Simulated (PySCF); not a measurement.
**Field gradients at the hydrogen positions**

C₂H₁₀OSi₃.
Z-matrix (Å and degrees, GFN2-xTB geometry), rows numbered from 1:
```
O 
C   1  1.2127
C   2  1.4539  1  122.09
Si  3  1.9091  2  108.21  1  -119.85
Si  3  1.9220  2  102.12  1     0.25
Si  3  1.9092  2  108.51  1   120.15
H   2  1.1079  1  120.12  3  -179.99
H   4  1.4616  3  108.62  2  -177.71
H   4  1.4663  3  109.50  2   -57.72
H   4  1.4635  3  109.74  2    61.69
H   5  1.4580  3  109.79  2    62.59
H   5  1.4709  3  106.29  2  -179.92
H   5  1.4579  3  110.11  2   -62.29
H   6  1.4617  3  108.41  2   179.43
H   6  1.4661  3  109.71  2    59.30
H   6  1.4634  3  109.80  2   -60.18
```

Level: PBE0/pcSseg-1 (PySCF, non-relativistic); Q(2H) = 0.00286 b; rigid geometry, the same for H and D, with no vibrational averaging.

Task: Rank these positions by the coupling χzz of a deuteron there, largest first.
A. H11 (Si–H hydrogen)
B. H7 (formyl hydrogen)
C. H15 (Si–H hydrogen)

Result: B (181 kHz), A (112 kHz), C (107 kHz).

Task: Tabulate Vzz, the asymmetry η and χzz = 234.96 MHz × Q × Vzz for every hydrogen position.

Result: 
```json
{"atom": "H7", "bonded to": "C2", "bond length (Å)": "1.108", "Vzz (au)": "0.2694", "η": "0.00", "χzz (kHz)": "181"}
{"atom": "H8", "bonded to": "Si4", "bond length (Å)": "1.462", "Vzz (au)": "0.1637", "η": "0.02", "χzz (kHz)": "110"}
{"atom": "H9", "bonded to": "Si4", "bond length (Å)": "1.466", "Vzz (au)": "0.1597", "η": "0.03", "χzz (kHz)": "107"}
{"atom": "H10", "bonded to": "Si4", "bond length (Å)": "1.463", "Vzz (au)": "0.1611", "η": "0.02", "χzz (kHz)": "108"}
{"atom": "H11", "bonded to": "Si5", "bond length (Å)": "1.458", "Vzz (au)": "0.1673", "η": "0.05", "χzz (kHz)": "112"}
{"atom": "H12", "bonded to": "Si5", "bond length (Å)": "1.471", "Vzz (au)": "0.1577", "η": "0.02", "χzz (kHz)": "106"}
{"atom": "H13", "bonded to": "Si5", "bond length (Å)": "1.458", "Vzz (au)": "0.1674", "η": "0.05", "χzz (kHz)": "113"}
{"atom": "H14", "bonded to": "Si6", "bond length (Å)": "1.462", "Vzz (au)": "0.1636", "η": "0.02", "χzz (kHz)": "110"}
{"atom": "H15", "bonded to": "Si6", "bond length (Å)": "1.466", "Vzz (au)": "0.1599", "η": "0.03", "χzz (kHz)": "107"}
{"atom": "H16", "bonded to": "Si6", "bond length (Å)": "1.463", "Vzz (au)": "0.1612", "η": "0.02", "χzz (kHz)": "108"}
```

Task: Average by the element that carries the hydrogen.

Result: on C: 181 kHz over 1 position, mean bond length 1.108 Å; on Si: 109 kHz over 9 positions, mean bond length 1.463 Å.

Task: How does χzz go with the bond length over the 9 Si–H bonds?

Result: A straight-line fit has a slope of -5.3 kHz for each 0.01 Å, with a correlation coefficient of -0.97, over lengths from 1.458 to 1.471 Å. The longer bonds have the smaller couplings here.

Task: Give the 2H NMR doublet splittings at H12 for a magnetic field along the z, y and x axes of the gradient: 3χ/2, 3χ(1 + η)/4, 3χ(1 − η)/4.

Result: With |χ| = 106.0 kHz and η = 0.015: 159, 81 and 78 kHz, to first order and without motion.

Isolated species at its GFN2-xTB geometry, gas phase. GFN2-xTB bond lengths can be off by several hundredths of an ångström, more for odd bonds, and the gradients follow them. With a basis this small, the couplings can be 20 % off.

These values come from a run that also computed NMR shieldings. On one thread, Intel Xeon Platinum 8488C (x86_64), on a shared host, this took 30 s of wall time (with the writing of density and orbital grids) and 0.81 GiB of memory at its peak.
